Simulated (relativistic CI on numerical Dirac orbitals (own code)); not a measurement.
## Calculated levels, Md LXXXV

Method of calculation: Dirac-Coulomb-Breit CI, KLI orbitals optimised for each configuration, QED by a radiative potential, unscaled Slater integrals (own radial code, finite nucleus).

CI space (outside the closed core [Ne]): 3s2 3p5, 3s2 3p4 3d, 3s 3p6, 3s 3p5 3d, 3s 3p4 3d2, 3p6 3d, 3s2 3p3 3d 4p, 3s2 3p4 4s, 3s2 3p4 4p, 3s 3p4 3d 4s, 3p6 4s, 3s2 3p4 4d, 3s2 3p3 3d 4s, 3s2 3p2 3d2 4s, 3s 3p3 3d2 4s, 3s2 3p2 3d 4s2, 3s2 3p2 3d 4s 4p, 3s2 3p2 3d 4s 4d. Double excitations out of closed p, d and f shells are left out; levels of such configurations are missing from the list, as are those of other unlisted configurations, and high levels can miss mixing partners.

The lowest level is 3s2 3p5 2P°_3/2, with 100 % of that term; Hund's rules for 3s2 3p5 give 2P° with J = 3/2, in agreement.

| No. | Configuration | Term | J | E (eV) | % | Next component (%) | Landé g |
| --- | --- | --- | --- | --- | --- | --- | --- |
| 1 | 3s2 3p5 | 2P° | 3/2 | 0.00 | 100 |  | 1.307 |
| 2 | 3s2 3p4 3d | 2D | 3/2 | 350.02 | 34 | 33 4D | 1.161 |
| 3 | 3s2 3p4 3d | 4D | 5/2 | 360.42 | 32 | 28 2F | 1.128 |
| 4 | 3s2 3p4 3d | 4P | 1/2 | 361.76 | 53 | 24 2P | 1.788 |
| 5 | 3s2 3p4 3d | 2F | 7/2 | 362.12 | 38 | 30 2G | 1.081 |
| 6 | 3s2 3p4 3d | 2D | 3/2 | 395.20 | 66 | 18 4F | 0.809 |
| 7 | 3s2 3p4 3d | 2F | 7/2 | 683.81 | 49 | 41 4D | 1.231 |
| 8 | 3s2 3p4 3d | 4F | 9/2 | 686.11 | 67 | 33 2G | 1.235 |
| 9 | 3s2 3p4 3d | 2P | 1/2 | 701.20 | 64 | 21 2S | 1.062 |
| 10 | 3s2 3p4 3d | 2D | 5/2 | 731.29 | 55 | 22 4P | 1.191 |
| 11 | 3s2 3p4 3d | 2P | 3/2 | 742.50 | 45 | 33 2D | 1.192 |
| 12 | 3s2 3p4 3d | 2D | 5/2 | 749.20 | 65 | 19 4D | 1.188 |
| 13 | 3s2 3p5 | 2P° | 1/2 | 1660.33 | 100 |  | 0.626 |
| 14 | 3s 3p6 | 2S | 1/2 | 1970.88 | 57 | 14 3s2 3p4 3d 4D | 1.563 |
| 15 | 3s2 3p4 3d | 4D | 1/2 | 1995.53 | 67 | 14 3s 3p6 2S | 0.544 |
| 16 | 3s2 3p4 3d | 4F | 3/2 | 2007.41 | 37 | 29 4D | 0.878 |
| 17 | 3s2 3p4 3d | 4F | 5/2 | 2016.45 | 51 | 37 2F | 0.960 |
| 18 | 3s2 3p4 3d | 2G | 7/2 | 2017.12 | 60 | 25 2F | 0.981 |
| 19 | 3s2 3p4 3d | 2D | 5/2 | 2068.08 | 41 | 32 2F | 1.099 |
| 20 | 3s2 3p4 3d | 2P | 3/2 | 2074.38 | 34 | 33 2D | 1.182 |
| 21 | 3s2 3p4 3d | 2P | 1/2 | 2094.64 | 31 | 27 3s 3p6 2S | 1.702 |
| 22 | 3s2 3p4 3d | 4D | 7/2 | 2331.83 | 47 | 37 4F | 1.287 |
| 23 | 3s 3p5 3d | 4P° | 1/2 | 2331.97 | 87 | 10 4D° | 2.303 |
| 24 | 3s2 3p4 3d | 2P | 3/2 | 2345.82 | 50 | 21 4P | 1.288 |
| 25 | 3s 3p5 3d | 4P° | 3/2 | 2348.75 | 46 | 40 4D° | 1.363 |
| 26 | 3s2 3p4 3d | 2G | 9/2 | 2349.84 | 67 | 33 4F | 1.157 |
| 27 | 3s2 3p4 3d | 2F | 5/2 | 2351.69 | 45 | 17 4P | 1.103 |
| 28 | 3s 3p5 3d | 4D° | 5/2 | 2357.18 | 40 | 28 4F° | 1.188 |
| 29 | 3s 3p5 3d | 2F° | 7/2 | 2357.23 | 49 | 44 4F° | 1.177 |
| 30 | 3s2 3p4 3d | 2D | 5/2 | 2360.96 | 50 | 34 4P | 1.263 |
| 31 | 3s2 3p4 3d | 2F | 7/2 | 2372.49 | 73 | 16 4F | 1.129 |
| 32 | 3s 3p5 3d | 2P° | 1/2 | 2406.99 | 70 | 29 4D° | 0.456 |
| 33 | 3s 3p5 3d | 2F° | 5/2 | 2408.37 | 63 | 17 2D° | 0.957 |
| 34 | 3s2 3p4 3d | 2D | 3/2 | 2410.96 | 62 | 20 2P | 0.898 |
| 35 | 3s 3p5 3d | 2D° | 3/2 | 2414.04 | 56 | 16 4F° | 0.884 |
| 36 | 3s2 3p4 3d | 2P | 1/2 | 2419.50 | 59 | 36 2S | 1.174 |
| 37 | 3s 3p5 3d | 4F° | 9/2 | 2667.51 | 100 |  | 1.306 |
| 38 | 3s 3p4 3d2 | 6D | 1/2 | 2674.05 | 43 | 33 4P | 2.438 |
| 39 | 3s 3p4 3d2 | 6D | 3/2 | 2685.26 | 30 | 20 4D | 1.367 |
| 40 | 3s 3p4 3d2 | 4F | 5/2 | 2690.07 | 20 | 19 6F | 1.201 |
| 41 | 3s 3p5 3d | 2D° | 5/2 | 2691.51 | 46 | 38 4P° | 1.321 |
| 42 | 3s 3p4 3d2 | 4F | 7/2 | 2691.55 | 21 | 16 4G | 1.170 |
| 43 | 3s 3p5 3d | 4D° | 7/2 | 2697.33 | 60 | 32 2F° | 1.296 |
| 44 | 3s 3p4 3d2 | 4F | 9/2 | 2703.17 | 23 | 23 2G | 1.158 |
| 45 | 3s 3p5 3d | 2D° | 3/2 | 2714.45 | 50 | 33 2P° | 1.069 |

Energies count from the lowest computed level; ° marks odd parity.

The mean weight of the leading LS term, summed over parents, in these 45 levels is 53 %, and that of the leading jj configuration (from the same eigenvectors) 98 %, so jj coupling describes them better and the LS labels are nominal.

At this charge energies of transitions that change n are usually good to better than 1 %, and those within a shell (Δn = 0) to a few per cent.

LS names give the leading component of a level, which can be under half, so a name can repeat, a term be missing and a line seem to break the LS rules.

Run time: the run behind this took 2.1 s of wall time on one thread of Arm Neoverse N1. The host was shared with other jobs, which can slow a run.
